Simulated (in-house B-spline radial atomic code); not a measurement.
Ionisation energies along the 5-electron series, configuration [He] 2s2 2p1, as differences of self-consistent energies. Dirac energy differences include first-order Breit, QED and recoil terms. NIST's values go from ground level to ground level; the uncertainty of those that are theory runs from under 0.1 % in few-electron ions to several per cent in heavy many-electron ones. Computed with an all-electron radial atomic-structure program (B-spline basis): Dirac-Hartree-Fock, average of the configuration, finite nuclei.

| ion | configuration after | ionisation energy (eV) | IE/(q+1)² (eV) | Breit and QED recoil part (eV) | tabulated value (eV) | tabulated kind | computed minus tabulated (eV) |
| --- | --- | --- | --- | --- | --- | --- | --- |
| Ta68+ | [He] 2s2 | 17326.9 | 3.6393 | -21.014 | 18250 | tabulated theory | -923 |
| W69+ | [He] 2s2 | ? | ? | ? | ? | semi-empirical | ? |
| Re70+ | [He] 2s2 | 18382.1 | 3.6465 | -23.054 | 19420 | tabulated theory | -1038 |
| Os71+ | [He] 2s2 | 18923.4 | 3.6503 | -24.13 | 20030 | tabulated theory | -1107 |
| Ir72+ | [He] 2s2 | 19473.8 | 3.6543 | -25.245 | 20650 | tabulated theory | -1176 |
| Pt73+ | [He] 2s2 | 20033.5 | 3.6584 | -26.4 | 21280 | tabulated theory | -1247 |
| Au74+ | [He] 2s2 | ? | ? | ? | ? | tabulated theory | ? |
| Hg75+ | [He] 2s2 | 21181.2 | 3.6671 | -28.835 | 22580 | tabulated theory | -1399 |
| Tl76+ | [He] 2s2 | 21769.5 | 3.6717 | -30.118 | 23250 | tabulated theory | -1481 |
| Pb77+ | [He] 2s2 | 22367.4 | 3.6764 | -31.446 | 23940 | tabulated theory | -1573 |
| Bi78+ | [He] 2s2 | 22975.3 | 3.6813 | -32.821 | 24640 | tabulated theory | -1665 |
| Po79+ | [He] 2s2 | 23593.1 | 3.6864 | -34.245 | 25360 | tabulated theory | -1767 |
| At80+ | [He] 2s2 | 24221.0 | 3.6917 | -35.719 | 26090 | tabulated theory | -1869 |
| Rn81+ | [He] 2s2 | 24859.1 | 3.6971 | -37.245 | 26830 | tabulated theory | -1971 |
| Fr82+ | [He] 2s2 | ? | ? | ? | ? | tabulated theory | ? |
| Ra83+ | [He] 2s2 | 26166.7 | 3.7084 | -40.46 | 28370 | tabulated theory | -2203 |
| Ac84+ | [He] 2s2 | 26836.4 | 3.7144 | -42.154 | 29160 | tabulated theory | -2324 |
| Th85+ | [He] 2s2 | 27517.0 | 3.7205 | -43.907 | 29970 | tabulated theory | -2453 |
| Pa86+ | [He] 2s2 | 28208.6 | 3.7269 | -45.723 | 30800 | tabulated theory | -2591 |
| U87+ | [He] 2s2 | 28911.4 | 3.7334 | -47.604 | 31640 | tabulated theory | -2729 |

Problem. Fill in the row of W69+.

Solution. ionisation energy (eV): 17850.0; IE/(q+1)² (eV): 3.6429; Breit and QED recoil part (eV): -22.016; tabulated value (eV): 18872; computed minus tabulated (eV): -1022.

Problem. Fill in the row of Au74+.

Solution. ionisation energy (eV): 20602.6; IE/(q+1)² (eV): 3.6627; Breit and QED recoil part (eV): -27.596; tabulated value (eV): 21920; computed minus tabulated (eV): -1317.

Problem. Fill in the row of Fr82+.

Solution. ionisation energy (eV): 25507.6; IE/(q+1)² (eV): 3.7027; Breit and QED recoil part (eV): -38.825; tabulated value (eV): 27590; computed minus tabulated (eV): -2082.

Where a p, d or f electron is removed, the computed value is a mean over both j, so part of the spin-orbit splitting enters the gap to the tabulated one, beside averaging over terms, missing correlation and the tabulated value's own uncertainty.

Cost: 40 timed runs behind this needed 0.11 to 0.65 s of wall time each (median 0.23 s), on one thread (processor not recorded).
